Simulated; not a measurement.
All-electron atom: Mg IX in [He] 2s2.

Method: non-relativistic Kohn-Sham, SOGGA, spin-polarised, spherical densities, point nucleus; computed with a radial shooting solver on a logarithmic mesh with Libxc functionals.

Energy parts (eV):
total: -4396.829
kinetic: 4394.127
electron-nucleus: -9269.055
Hartree: 718.396
exchange-correlation: -240.298

Orbitals (lengths in bohr, moments of r in powers of bohr; <r^-3> diverges for s and p1/2; r(90%) holds 90 % of the orbital's charge):
\begin{tabular}{lrrrrr}
orbital & occ. & eigenvalue (eV) & <r^-3> & r(90%) & <r^4> \\ \hline
1s & 2 & -1566.313 & - & 0.232 & 0.001328 \\
2s & 2 & -308.1991 & - & 0.879 & 0.2485 \\
\end{tabular}

The highest occupied level is 2s at -308.20 eV. Summed over all electrons, <r^2> = 0.8158 bohr^2, which gives a Langevin (diamagnetic) susceptibility term of -0.646 x 10^-6 cm^3/mol. For comparison, the ionisation energy in NIST's Atomic Spectra Database is 327.99 eV (semi-empirical). In exact Kohn-Sham theory the highest level is minus the ionisation energy, but local and semilocal functionals leave it too shallow, through self-interaction and a potential that decays too fast; potentials with the right tail come closer.

Timing: the run behind this took 0.08 s (wall time) on one thread (processor not recorded).
